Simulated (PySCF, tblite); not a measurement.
Isomers of C4H6FOSi (doublet state), one GFN2-xTB conformer each. Single-point energies are computed at B3LYP/pcH-1 (PySCF, gas phase, no added dispersion term), electronic only. GFN2-xTB treats the open shell by occupation alone, and not every SCF solution was tested for stability.

```
                  SMILES  GFN2-xTB relative energy (kcal/mol)
O=C1[CH][C@H]([SiH2]F)C1                                  0.0
     O=C1C[C]([SiH2]F)C1                                  4.0
```

Conformers: `[O:1]=[C:2]1[CH:3][C@H:4]([SiH2:5][F:6])[CH2:7]1` (doublet state) with C3–C4–Si5–F6 71°; `[O:1]=[C:2]1[CH2:3][C:4]([SiH2:5][F:6])[CH2:7]1` (doublet state) with C3–C4–Si5–F6 178°.

Task: What does B3LYP/pcH-1 give for the same structures?

Result: 
| SMILES | B3LYP/pcH-1 E (Eh) | B3LYP/pcH-1 (kcal/mol) | GFN2-xTB (kcal/mol) | point group |
| --- | --- | --- | --- | --- |
| O=C1[CH][C@H]([SiH2]F)C1 | -620.60314 | 0.0 | 0.0 | C1 |
| O=C1C[C]([SiH2]F)C1 | -620.59810 | 3.2 | 4.0 | near Cs |

Both levels put the same isomer lowest. Neighbours under 5.0 kcal/mol apart (O=C1[CH][C@H]([SiH2]F)C1 and O=C1C[C]([SiH2]F)C1) can change places with a better method, another conformer or zero-point energy.

Task: What happens when harmonic zero-point energies from GFN2-xTB frequencies are added?

Result: 
```
                  SMILES  ZPE (kcal/mol)  electronic (kcal/mol)  with ZPE (kcal/mol)
O=C1[CH][C@H]([SiH2]F)C1            53.8                    0.0                  0.0
     O=C1C[C]([SiH2]F)C1            53.3                    3.2                  2.7
```

The zero-point energies span 0.5 kcal/mol. The order is unchanged.

Task: As an exercise, what shares would exp(−E/RT) give at 2000 K from these electronic energies alone (no entropy, no degeneracies)?

Result: RT = 3.974 kcal/mol: O=C1[CH][C@H]([SiH2]F)C1 68.9 %, O=C1C[C]([SiH2]F)C1 31.1 %.

Wall times with 13 atoms in the input: PySCF (2 runs), 52 s to 2.6 min each. They ran on one thread of Arm Neoverse V2 or Intel Xeon at 2.5 GHz. The times give a sense of scale. The hosts were shared with other jobs, which can slow a run.
